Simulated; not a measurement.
Reactions of C₂H₆BClS (`CCB(S)Cl`).

Computed with an electronic-structure code on PBE0-D4/def2-TZVP structures; ΔE is electronic, products minus reactants. CBS: MP2 limit from def2 TZ/QZ plus the TZ coupled-cluster correction, frozen cores. This one scheme is used for every species, atoms too. DFT in def2-TZVPP. No spin–orbit coupling; open shells (•) take unrestricted orbitals. Spin–orbit coupling would lower the free atoms: a little for B, C, Cl, S. For Br, Se outer-core shells are correlated without core-valence functions, so the limit isn't a true one: a few kJ/mol of doubt a bond, and 10 to 20 or more in all where bonds break to atoms. Scalar relativity is left out up to krypton. Each species was taken in one conformer, which may not be the lowest.

```
                                    reaction  B2PLYP (kJ/mol)  r2SCAN-D4 (kJ/mol)  PBE0-D4 (kJ/mol)
       `CCB(S)Cl` + H₂S → `SB(S)Cl` + ethane              -65                 -67               -65
    `CCB(S)Cl` → B• + 2 C• + Cl• + 6 H• + S•             4089                4169              4175
         `CCB(S)Cl` + HBr → `CCB(S)Br` + HCl                8                   9                 7
        `CCB(S)Cl` + HCl → `CCB(Cl)Cl` + H₂S              -14                 -12               -10
              `CCB(S)Cl` → `SBCl` + ethylene              137                 158               167
           `CCB(S)Cl` + H₂ → `SBCl` + ethane              -28                 -17               -18
          `CCB(S)Cl` + H–F → `CCB(F)S` + HCl              -53                 -51               -43
`CCB(S)Cl` + silanol → `CCB(S)O[SiH3]` + HCl              -35                 -34               -33
      `CCB(S)Cl` + H₂Se → `CC[SeH]` + `SBCl`               41                  47                47
```

Problem. Give the CCSD(T)/CBS values in the same order. (Best estimate.)

Solution. The program gave: -60, 4126, 3, -11, 148, -17, -42, -36, 44 kJ/mol.

Largest T1 diagnostic: 0.014, for B•.

Wall times of runs on species here (2 to 15 atoms): PBE0-D4/def2-TZVPP single point (17 runs), 0.05 to 4.5 s each on 2 to 4 threads, plus one NVIDIA H100 GPU for one of the runs; PBE0-D4/def2-TZVP vibrational analysis (16 runs), 0.15 s to 3.9 min each on 2 to 4 threads. They ran on various AMD EPYC and Arm Neoverse processors (where recorded). Some hosts and some GPUs were shared with other jobs. The program was a development build.
